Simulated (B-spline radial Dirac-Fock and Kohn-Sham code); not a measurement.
**Scattering functions of Bk⁹⁴⁺**

System: Bk⁹⁴⁺ in the configuration [He] 2s1.

Calculated with a B-spline atomic structure program, using relativistic Hartree-Fock (Dirac-Fock) wave functions, averaged over the configuration. f₀ is the Fourier transform of the spherical electron density, S the Waller-Hartree incoherent function, and s = sin θ/λ. The electron scattering factor follows from the Mott-Bethe formula f_e = 0.023934 Å⁻¹·(Z − f₀)/s².

```
s (Å⁻¹)     f₀      S   f_e (Å)
      0  3.000  0.000         –
   0.03  3.000  0.000  2499.774
   0.04  3.000  0.000  1406.123
   0.05  3.000  0.000   899.919
   0.07  3.000  0.000   459.143
   0.08  3.000  0.000   351.531
   0.11  3.000  0.001   185.934
   0.13  3.000  0.001   133.125
   0.17  2.999  0.001    77.848
   0.21  2.999  0.002    51.016
   0.26  2.998  0.003    33.282
   0.33  2.997  0.006    20.660
   0.42  2.995  0.009    12.755
   0.53  2.993  0.014     8.010
   0.66  2.989  0.022     5.165
   0.83  2.982  0.035     3.266
   1.05  2.972  0.055     2.041
   1.32  2.956  0.086     1.292
   1.66  2.931  0.134     0.817
   2.09  2.893  0.205     0.516
   2.63  2.835  0.309     0.326
   3.32  2.748  0.456     0.205
   4.17  2.625  0.644     0.130
```

f₀ starts at the number of electrons, 3. The sum of ⟨r²⟩ over the electrons is 0.003476 bohr². For an ion f_e diverges as s goes to zero, because of the net charge.
